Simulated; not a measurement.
Results of a calculation; reference values are marked as such.
Species: Mt I. Configuration: [Rn] 5f14 6d7 7s2 (a chosen configuration; the ground configuration is not known). Level of theory: Dirac Kohn-Sham, BLYP, spin-unpolarised, spherical densities, finite nucleus; open shells fill j = l - 1/2 first; Fermi nuclear charge, rms radius 6.02 fm (estimated from 0.836 A^(1/3) + 0.57 fm) (a radial shooting solver on a logarithmic mesh with Libxc functionals). Some entries of the table are withheld. Estimate them.

| orbital | occ. | eigenvalue (hartree) | <r^2> (bohr^2) |
|---|---|---|---|
| 1s1/2 | 2 | -6533.796 | 0.0001552 |
| 2s1/2 | 2 | -1309.704 | 0.002214 |
| 2p1/2 | 2 | -1274.708 | 0.001442 |
| 2p3/2 | 4 | -933.0170 | 0.002591 |
| 3s1/2 | 2 | (1) | (2) |
| 3p1/2 | 2 | -330.8455 | (3) |
| 3p3/2 | 4 | -248.7688 | (4) |
| 3d3/2 | 4 | -221.9143 | 0.01375 |
| 3d5/2 | 6 | -207.4029 | 0.01527 |
| 4s1/2 | 2 | -97.53935 | 0.06565 |
| 4p1/2 | 2 | -89.26245 | 0.06387 |
| 4p3/2 | 4 | -66.14714 | 0.08823 |
| 4d3/2 | 4 | -53.20233 | 0.08421 |
| 4d5/2 | 6 | -49.36037 | 0.09125 |
| 4f5/2 | 6 | -32.33929 | 0.07905 |
| 4f7/2 | 8 | -31.22239 | 0.08217 |
| 5s1/2 | 2 | -24.37606 | 0.2572 |
| 5p1/2 | 2 | -20.73898 | 0.2682 |
| 5p3/2 | 4 | -14.27638 | 0.3687 |
| 5d3/2 | 4 | -8.96639 | (5) |
| 5d5/2 | 6 | -8.03765 | (6) |
| 6s1/2 | 2 | -4.05722 | 1.122 |
| 6p1/2 | 2 | -2.81393 | 1.311 |
| 5f5/2 | 6 | -1.88250 | 0.6921 |
| 5f7/2 | 8 | -1.70196 | 0.7289 |
| 6p3/2 | 4 | -1.58706 | 1.989 |
| 7s1/2 | 2 | -0.28952 | 8.441 |
| 6d3/2 | 4 | -0.25384 | 4.282 |
| 6d5/2 | 3 | -0.17407 | 5.279 |

Answer. 
(1) 3s1/2 eigenvalue (hartree): -347.9012
(2) 3s1/2 <r^2> (bohr^2): 0.01456
(3) 3p1/2 <r^2> (bohr^2): 0.01276
(4) 3p3/2 <r^2> (bohr^2): 0.01873
(5) 5d3/2 <r^2> (bohr^2): 0.4232
(6) 5d5/2 <r^2> (bohr^2): 0.4603

Cost: the run behind this needed 0.22 s on one thread (processor not recorded).
